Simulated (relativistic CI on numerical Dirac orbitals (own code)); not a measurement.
One change at a time: Mt73+

Base calculation: Dirac-Coulomb-Breit CI, KLI orbitals optimised for each configuration, model QED (radiative potential, 1s self-energy scaled to tabulated hydrogen-like ionisation energies), unscaled Slater integrals.

Configuration list (outside the closed core [Ar] 3d10): 4s²4p⁶, 4s²4p⁵4d, 4s²4p⁵4f, 4s4p⁶4d, 4s4p⁶4f, 4s²4p⁵5s, 4p⁶4d², 4p⁵4d³, 4p⁵4d²4f, 4p⁵4d²5s, 4p⁶4f², 4p⁵4d4f², 4p⁵4f³, 4p⁵4f²5s. Double excitations out of closed p, d and f shells are left out; levels of such configurations are missing from the list, as are those of other unlisted configurations, and high levels can miss mixing partners.

Variants: (1) Breit term removed; (2) only the first 3 configurations. Shifts of the energy above 4s²4p⁶ ¹S0, in eV, for the lowest level and the first level of each name with at least 55 % of one term (blank where a level changes its place among those of its configuration and J or its character, or is not in the variant):

```csv
Level,Base,Δ(1),Δ(2)
4s²4p⁶ ¹S0,0.00,0.00,0.00
4s²4p⁵4d ³P°0,279.47,+1.12,-0.04
4s²4p⁵4d ³P°1,290.37,+1.39,-0.04
4s²4p⁵4d ³F°4,430.44,+3.94,+0.24
4s²4p⁵4d ³D°3,443.99,+3.65,-0.02
4s²4p⁵4d ¹P°1,474.80,+3.60,-0.02
4s²4p⁵4f ³D1,766.03,+4.73,+1.05
4s²4p⁵4f ³G5,817.14,+6.77,-0.01
4s²4p⁵4f ³F4,829.02,+6.48,-0.01
4s²4p⁵4f ¹D2,829.52,+6.25,+0.25
4s²4p⁵4d ³F°2,1078.81,+9.30,+0.44
4s4p⁶4d ³D1,1312.72,+3.60,
4s4p⁶4d ³D2,1319.14,+3.82,
4s4p⁶4d ³D3,1454.69,+6.15,
4s4p⁶4d ¹D2,1469.10,+5.85,
4s²4p⁵4f ³G3,1563.82,+12.88,-0.06
4s4p⁶4f ³F°2,1796.80,+7.16,
4s4p⁶4f ³F°3,1800.34,+7.39,
4s²4p⁵5s ³P°2,1831.36,+3.18,
4s²4p⁵5s ¹P°1,1835.31,+3.29,
4s4p⁶4f ³F°4,1842.33,+8.86,
4s4p⁶4f ¹F°3,1849.39,+8.62,
```

At this charge energies of transitions that change n are usually good to better than 1 %, and those within a shell (Δn = 0) to a few per cent.

Ionisation energy from the two ground configurations alone: base 5841.86 eV; Breit term removed 5849.51 eV. The NIST ASD value (theoretical) is 5840 eV.

LS names give the leading component of a level, which can be under half, so a name can repeat, a term be missing and a line seem to break the LS rules.

Time and hardware: 3 timed runs behind this needed 0.22 to 1.9 s of wall time each, on one thread of Arm Neoverse N1. The hosts were shared with other jobs.
